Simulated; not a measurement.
Total energies of GaH2(nPr) (C₃H₉Ga) from the program at PBE-D4/def2-TZVP, gas phase (1 Eh = 27.2114 eV = 2625.5 kJ/mol). The reference geometry is relaxed at PBE0-D4/def2-SVP.

```json
{"state": "charge 0 singlet", "geometry": "reference", "energy (Eh)": "-2044.14352"}
{"state": "charge 1 doublet", "geometry": "reference", "energy (Eh)": "-2043.80192"}
{"state": "free Ga atom (doublet)", "geometry": "–", "energy (Eh)": "-1924.51515"}
{"state": "free H atom (doublet)", "geometry": "–", "energy (Eh)": "-0.49962"}
{"state": "free C atom (triplet)", "geometry": "–", "energy (Eh)": "-37.79597"}
```

(1) Work out the vertical ionisation energy to the doublet.

(2) What is the binding energy per atom against free atoms?

(1) E(charge 1 doublet) − E(charge 0 singlet) = -2043.80192 − (-2044.14352) = 0.34160 Eh = 9.30 eV. For comparison, −ε of the highest occupied level is 6.33 eV at this level, 2.97 eV less.

(2) Atoms: 1 × (-1924.51515) + 9 × (-0.49962) + 3 × (-37.79597) = -2042.39964 Eh. Binding: -2042.39964 − (-2044.14352) = 1.74388 Eh = 47.45 eV, or 3.65 eV for each of 13 atoms (no zero-point energy, no counterpoise term).

Cost: of two timed runs behind this (PBE-D4/def2-TZVP single point; inputs of 13 atoms), the shorter took 1.9 s of wall time and the longer 2.9 s, on 4 threads of Arm Neoverse V2. Launch command: `dft run in.yaml --threads 4 --pin off --events-out ev --progress --plain --max-ram 3916MiB`. The hosts were shared, and the program was a development build.
